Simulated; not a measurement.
Question: Coulomb parameter of the 5d shell of the rhenium ion Re2+ in the model configuration [Xe] 4f14 5d4 6s1, as a second difference U = [E(n + 0.25) + E(n - 0.25) - 2 E(n)] / (0.25)^2 with all orbitals relaxed. "Bare": the charge of the atom changes with n. "Screened": the 6s shell takes up the change at fixed total charge, which measures U(5d,5d) + U(6s,6s) - 2 U(5d,6s). Calculated with a radial shooting solver on a logarithmic mesh with Libxc functionals: scalar-relativistic Kohn-Sham, PBE, spin-unpolarised, spherical densities, point nucleus. Estimate both.

Answer: U(bare) = 11.360 eV, U(screened by 6s) = 0.997 eV, against the Slater integral F0(5d,5d) = 14.239 eV with frozen orbitals.

Timing: 5 timed runs behind this needed 0.13 to 0.14 s of wall time each (median 0.13 s), on one thread (processor not recorded).
